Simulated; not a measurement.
Input (RI-MP2/def2-TZVPP):
A basis named .json is the Basis Set Exchange file of that set.

Input:
```yaml
crystal:
  periodic: [false, false, false]
  atoms:
    - {symbol: Sr, position_ang: [-0.11955528, -0.42421036, -0.45772229]}
    - {symbol: F, position_ang: [0.12207594, 1.64112377, 0.30935921]}
    - {symbol: F, position_ang: [0.38271300, 0.14998662, 1.62324603]}
basis:
  gaussian:
    orbitals: def2-TZVPP
    fitting: {mean_field: def2-universal-jkfit, correlation: def2-TZVPP-RIFIT.json}
total_charge: 1
magnetization: {spin_polarized: true, initial_magnetization: 1}
correlation: {method: mp2, electrons: outside_noble_gas}
```

End of the output:

```
265 factors; integrals over basis functions are off by at most 1.6e0 eV
261 factors; integrals over basis functions are off by at most 5.5e-1 eV
mean field: 0.16 GiB planned
mean field evaluation 1: about -6227.6639 eV, gradient 4.6e1 eV
mean field evaluation 2: about -6232.2664 eV, gradient 2.9e1 eV
mean field evaluation 4: about -6234.2782 eV, gradient 6.7e-1 eV
mean field evaluation 8: about -6234.2823 eV, gradient 2.3e-2 eV
mean field evaluation 16: about -6234.2823 eV, gradient 1.5e-5 eV
mean field evaluation 32: about -6233.5703 eV, gradient 8.9e0 eV
mean field evaluation 64: about -6234.2823 eV, gradient 2.3e-2 eV
mean field -6234.36529700 eV, -229.1086988603 hartree, gradient 2.0e-6 eV, S^2 0.769137; 9 other end points of the search recorded, 0 dependent functions left out
6 core orbitals not correlated, not the lowest: weight in the atoms' cores, before any rotation towards them, 0.935 or more for the frozen orbitals, at most 0.040 for the correlated occupied ones
reference -6234.36529700 eV, -229.1086988603 hartree; 8, 7 occupied and 88, 89 virtual orbitals, 261 factors
second order -13.51778125 eV of doubles, -0.00000000 eV of singles
Total energy: -6247.88307825 eV, -229.6054681584 hartree
```
